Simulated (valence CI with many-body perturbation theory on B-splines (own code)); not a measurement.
# Level structure of Fm28+

Level of theory: valence CI with perturbative core correlation (CI+MBPT): four valence electrons over a frozen Dirac-Fock core [Xe] 4f14, a basis of 7 s, 7 p, 8 d, 6 f, 4 g, 1 h functions for each j, with the one-electron correlation potential Σ1 (screened to all orders), the two-electron term Σ2, the three-electron term Σ3, Breit, model QED; selected single and double excitations, second order for the rest, scaled by the run's own slope (own B-spline code, finite nucleus).

The last digits are not significant, and no measured levels were compared; by estimate large intervals hold to a few tenths of a per cent, small ones and those within an open d or f shell to about a per cent. Excitations out of the core, of the other parity, are not computed and may begin above about 98.5 eV (a cautious bound); beyond it only levels of the ground parity were kept, without lifetimes.

Levels 1 to 36 of 36, with energies above the lowest level, (5d3/2^4) J=0. "Leading %" is the weight of the configuration and term that name the level; weights of strongly mixed levels are sums over their largest components and can fall short. In the jj column 3d3/2^4 stands for four electrons in 3d with j = 3/2. Lifetimes count E1, E2, E3, M1 and M2 decay at the calculated energies, and are blank where another channel may lead or the interval is too uncertain; long ones can be off by a factor of two.

```
No.  Configuration  Term  J  E (cm⁻¹)  Leading %      g  Lifetime  Second component               Leading jj
  1            5d4    3P  0         0         60                        26 % 5d4 5D           5d3/2^4 (99 %)
  2            5d4    5D  1    132490         57  1.498   17.4 μs       42 % 5d4 3P     5d3/2^3 5d5/2 (99 %)
  3            5d4    3F  4    160070         28  1.066                 24 % 5d4 1G     5d3/2^3 5d5/2 (99 %)
  4            5d4    5D  2    163860         33  1.205   1.66 ms       18 % 5d4 3D     5d3/2^3 5d5/2 (95 %)
  5            5d4    3F  3    170700         30  1.119   75.5 ms       20 % 5d4 3G     5d3/2^3 5d5/2 (96 %)
  6            5d4    5D  0    284370         66          7.02 μs       22 % 5d4 1S   5d3/2^2 5d5/2^2 (98 %)
  7            5d4    5D  2    284930         54  1.298   9.91 μs       14 % 5d4 1D   5d3/2^2 5d5/2^2 (96 %)
  8            5d4    3H  4    292050         40  1.148   17.1 μs       35 % 5d4 5D   5d3/2^2 5d5/2^2 (98 %)
  9            5d4    5D  3    294070         49  1.186   17.2 μs       30 % 5d4 3G   5d3/2^2 5d5/2^2 (95 %)
 10            5d4    3H  5    304570         66  1.087   33.8 μs       33 % 5d4 3G  5d3/2^2 5d5/2^2 (100 %)
 11            5d4    3D  1    312150         43  1.069   17.3 μs       40 % 5d4 3P   5d3/2^2 5d5/2^2 (97 %)
 12            5d4    1I  6    312770         54  1.074   30.0 ms       46 % 5d4 3H   5d3/2^2 5d5/2^2 (99 %)
 13            5d4    3F  3    319520         45  1.067   25.4 μs       22 % 5d4 3D   5d3/2^2 5d5/2^2 (98 %)
 14            5d4    3G  4    322440         53  1.036   79.1 μs       40 % 5d4 1G   5d3/2^2 5d5/2^2 (99 %)
 15            5d4    3F  2    324280         34  1.078   54.1 μs       29 % 5d4 3P   5d3/2^2 5d5/2^2 (98 %)
 16            5d4    3F  2    350390         52  0.980   13.4 μs       29 % 5d4 3P   5d3/2^2 5d5/2^2 (98 %)
 17            5d4    3F  4    359770         65  1.186   48.6 μs       28 % 5d4 1G   5d3/2^2 5d5/2^2 (98 %)
 18            5d4    1D  2    384530         44  1.112    182 μs       28 % 5d4 3P   5d3/2^2 5d5/2^2 (95 %)
 19            5d4    3P  0    417130         53          35.4 μs       46 % 5d4 1S   5d3/2^2 5d5/2^2 (88 %)
 20            5d4    5D  4    444780         39  1.174   7.88 μs       23 % 5d4 3H     5d3/2 5d5/2^3 (97 %)
 21            5d4    3F  3    446530         41  1.212   7.04 μs       32 % 5d4 5D     5d3/2 5d5/2^3 (98 %)
 22            5d4    3D  1    456720         48  1.016   5.65 μs       29 % 5d4 3P     5d3/2 5d5/2^3 (98 %)
 23            5d4    3G  5    461230         66  1.142   14.2 μs       33 % 5d4 3H    5d3/2 5d5/2^3 (100 %)
 24            5d4    3H  6    464000         54  1.087   16.8 μs       46 % 5d4 1I     5d3/2 5d5/2^3 (99 %)
 25            5d4    3F  2    476120         45  1.064   8.83 μs       37 % 5d4 3P     5d3/2 5d5/2^3 (97 %)
 26            5d4    3D  3    480820         36  1.090   11.8 μs       31 % 5d4 1F     5d3/2 5d5/2^3 (99 %)
 27            5d4    1S  0    495730         73          15.1 μs       21 % 5d4 3P     5d3/2 5d5/2^3 (86 %)
 28            5d4    3P  1    508410         88  1.408   9.83 μs        9 % 5d4 3D     5d3/2 5d5/2^3 (98 %)
 29            5d4    3F  3    509680         63  1.061   13.9 μs       33 % 5d4 1F     5d3/2 5d5/2^3 (99 %)
 30            5d4    1G  4    512890         64  1.053   12.1 μs       24 % 5d4 3F     5d3/2 5d5/2^3 (98 %)
 31            5d4    1D  2    518610         58  1.123   13.5 μs       26 % 5d4 3P     5d3/2 5d5/2^3 (92 %)
 32            5d4    3F  4    618210         46  1.169   5.46 μs       21 % 5d4 1G           5d5/2^4 (98 %)
 33            5d4    1D  2    636960         32  1.122   5.33 μs       25 % 5d4 3D           5d5/2^4 (96 %)
 34            5d4    3P  0    687590         54          4.32 μs       43 % 5d4 1S           5d5/2^4 (94 %)
 35         5d3 6s    5F  1   1560000         47  0.377              38 % 5d3 6s 3D        5d3/2^3 6s (97 %)
 36         5d3 6s    3D  2   1566600         25  1.077              21 % 5d3 6s 5F        5d3/2^3 6s (98 %)
```

The ionisation energy to 5d3 4F_3/2 of the next ion comes out as 838.45 eV (NIST: 837 ± 4 eV (theoretical)). All 36 levels together are meant to be complete up to 794100 cm⁻¹.

The calculation behind this took 2 min of wall time on one thread of Intel Xeon at 2.3 GHz. The host was shared, so the time is rough.
